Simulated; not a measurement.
System: CH2N (charge 0, doublet). SMILES: [CH2][N]
Geometry from a B3LYP-D3(BJ)/def2-TZVP optimisation:
```
C
N 1 1.2376
H 1 1.0983 2 121.58
H 1 1.0983 3 116.84 2 -180.00
```
Charge 0, spin multiplicity 2.

Wanted: vertical electron affinity (to the singlet state of charge -1; a negative value means that the extra electron is unbound and the number depends on the basis; each state is the SCF solution reached for its spin; the UHF <S^2> is 0.93 for the doublet (pure: 0.75)), in eV. Correlated levels leave the core frozen unless marked. UHF or UKS for open shells. Spin-orbit coupling is left out. No relativistic terms. Anions need diffuse functions: aug- sets have them; def2-D sets add few. Basis-set limits of correlation are two-point, X^-3; Hartree-Fock from the larger set.

```csv
level,program,vertical electron affinity (eV)
r2SCAN/def2-TZVPD,unnamed code,0.11
CAM-B3LYP/def2-TZVPD,unnamed code,___
SCS-MP2/def2-SVPD,unnamed code,___
SCS-MP2/aug-cc-pVTZ,unnamed code,0.70
SCS-MP2/def2-QZVPPD,unnamed code,0.71
CCSD/def2-SVPD,unnamed code,-0.17
CCSD/def2-TZVPPD,unnamed code,___
CCSD/def2-QZVPPD,unnamed code,0.15
"CCSD(T)/CBS(def2-TZVPPD,def2-QZVPPD)",unnamed code,0.32
```

### Question
Complete the blanks.

### Answer

- CAM-B3LYP/def2-TZVPD, vertical electron affinity (eV): 0.26
- SCS-MP2/def2-SVPD, vertical electron affinity (eV): 0.29
- CCSD/def2-TZVPPD, vertical electron affinity (eV): 0.06
